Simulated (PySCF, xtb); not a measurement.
In(F)(Cl)2(OH2) (Cl2FH2InO), SMILES O.[F][In]([Cl])[Cl] (of its parts, which are bonded in the computed structure), neutral, multiplicity 1.

xtb 6.7.1 with GFN2-xTB at its own geometry gives an orbital gap of 3.40 eV and a dipole moment of 2.99 D.

Geometry: PBE0-D3(BJ)/def2-SVP. The structure was generated by enumeration; whether it is a known compound was not checked. The def2 effective core potentials stand for the cores of In; spin–orbit coupling is left out.

Question: What does PBE0/def2-TZVP in PySCF give? (The exact figures need the calculation; the answer reports its results.)

Answer: gap 6.78 eV (levels -9.16 and -2.38 eV), dipole 3.30 D.
